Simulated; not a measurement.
All-electron atom: Te in [Kr] 4d10 5s2 5p4 (the NIST ground configuration).

Calculated with a radial shooting solver on a logarithmic mesh with Libxc functionals: scalar-relativistic Kohn-Sham, r2SCAN, spin-polarised, spherical densities, finite nucleus; open shells are filled with parallel spins first (spin-orbit coupling, left out, can overturn this in heavy ions); meta-GGA in the generalised Kohn-Sham scheme; Fermi nuclear charge, rms radius 4.7423 fm.

Energy parts (eV):
| part | energy |
|---|---|
| total | -184907.174 |
| kinetic | 193734.780 |
| electron-nucleus | -447274.971 |
| Hartree | 73425.922 |
| exchange-correlation | -4792.906 |

Orbitals (lengths in bohr, moments of r in powers of bohr; r(90%) holds 90 % of the orbital's charge):
orbital	occ.	eigenvalue (eV)	r(90%)	<r^2>	<r>
1s up	1	-31684.48	0.0500	0.001049	0.02782
1s down	1	-31684.40	0.0500	0.001049	0.02782
2s up	1	-4875.240	0.185	0.01693	0.1198
2s down	1	-4875.232	0.185	0.01693	0.1198
2p up	3	-4373.398	0.171	0.01340	0.1048
2p down	3	-4373.348	0.171	0.01340	0.1048
3s up	1	-976.7084	0.472	0.1181	0.3214
3s down	1	-976.6672	0.472	0.1181	0.3214
3p up	3	-812.4683	0.480	0.1186	0.3198
3p down	3	-812.4116	0.480	0.1186	0.3198
3d up	5	-564.5579	0.466	0.1043	0.2968
3d down	5	-564.4991	0.466	0.1043	0.2968
4s up	1	-168.5093	1.10	0.6624	0.7658
4s down	1	-168.3719	1.11	0.6629	0.7661
4p up	3	-117.3724	1.20	0.7700	0.8219
4p down	3	-117.2543	1.20	0.7696	0.8219
4d up	5	-42.6675	1.49	1.117	0.9737
4d down	5	-42.4683	1.48	1.104	0.9693
5s up	1	-16.3094	3.10	5.044	2.107
5s down	1	-14.5821	3.11	5.038	2.103
5p up	3	-6.8366	3.95	7.948	2.628
5p down	1	-5.1577	4.11	8.464	2.695

The highest occupied level is 5p down at -5.158 eV. For comparison, the ionisation energy in NIST's Atomic Spectra Database is 9.010 eV (measured). In exact Kohn-Sham theory the highest level is minus the ionisation energy, but local and semilocal functionals leave it too shallow, through self-interaction and a potential that decays too fast; potentials with the right tail come closer. The spin density at the nucleus is -1.033 e/bohr^3 (1s -0.344, 2s 0.152, 3s 0.216, 4s 0.738, 5s -1.795). Summed over all electrons, <r^2> = 61.54 bohr^2, which gives a Langevin (diamagnetic) susceptibility term of -48.7 x 10^-6 cm^3/mol. The density falls to 0.001 e/bohr^3 at r = 4.59 bohr.

Time and hardware: the calculation behind this took 0.17 s of wall time on one thread (processor not recorded).
